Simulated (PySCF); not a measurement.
Isomers of C9H9N. The calculation used PBE0-D3(BJ)/def2-SVP geometry optimisation, gas phase (PySCF). One conformer each; no zero-point energy, no entropy. No frequencies were run at this level. Point groups hold within 0.08 Å.

Question: Order them by energy at this level, lowest first, and give relative energies in kJ/mol.
A. `[CH3:1][C@H:2]1[CH:3]=[CH:4][CH:5]=[CH:6][CH:7]=[C:8]1[C:9]#[N:10]` with C1–C2–C3–C4 -164°, C3–C4–C5–C6 -31°, C5–C6–C7–C8 32°, C1–C2–C8–C7 163°
B. `C=CC#Cn1ccc(C)c1`
C. `[N:1]#[C:2][CH2:3][CH2:4][c:5]1[cH:6][cH:7][cH:8][cH:9][cH:10]1` with C2–C3–C4–C5 65°, C3–C4–C5–C6 -88°
D. `C(=CC#C)=C(N(C)C)C#C`
E. 5-methylindole, `Cc1ccc2[nH]ccc2c1`
F. `[CH2:1]=[CH:2][c:3]1[cH:4][cH:5][c:6]([N:7]=[CH2:8])[cH:9][cH:10]1` with C1–C2–C3–C4 2°, C5–C6–N7–C8 -140°
G. 7-methylindole (`CC1=C2NC=CC2=CC=C1`)

Answer: G (0.0), E (5.2), C (99.6), F (187.0), A (223.3), B (342.6), D (677.7).

As drawn, the lowest has an aromatic ring and an N–H bond, which the highest lacks; the highest has a C≡C bond, cumulated double bonds and a C=C bond outside aromatic rings, which the lowest lacks. Neighbours about 10 kJ/mol apart or less (Cc1cccc2cc[nH]c12 and Cc1ccc2[nH]ccc2c1) can change places with a better method, another conformer or zero-point energy.

```tsv
SMILES	E (Eh)	E rel (kJ/mol)	dipole (D)	point group	A, B, C (MHz)
Cc1cccc2cc[nH]c12	-402.40053	0.0	2.48	Cs	2144, 1517, 893.6
Cc1ccc2[nH]ccc2c1	-402.39854	5.2	2.00	–	3468, 1035, 801.4
N#CCCc1ccccc1	-402.36258	99.6	3.62	C1	2571, 907.2, 757.6
C=Cc1ccc(N=C)cc1	-402.32929	187.0	1.41	C1	4683, 724.2, 636.4
C[C@H]1C=CC=CC=C1C#N	-402.31548	223.3	4.19	C1	2216, 1159, 864.3
C=CC#Cn1ccc(C)c1	-402.27005	342.6	0.09	near Cs	4786, 542.5, 488.8
C#CC=C=C(C#C)N(C)C	-402.14240	677.7	1.68	C1	1954, 822.0, 626.3
```

Run times: 7 timed runs behind this (PBE0-D3(BJ)/def2-SVP geometry optimisation; inputs of 19 atoms) took 76 s to 5.1 min of wall time each (median 3.5 min), on one thread of Arm Neoverse V2 or Intel Xeon at 2.7 GHz (where recorded). Some hosts were shared with other jobs.
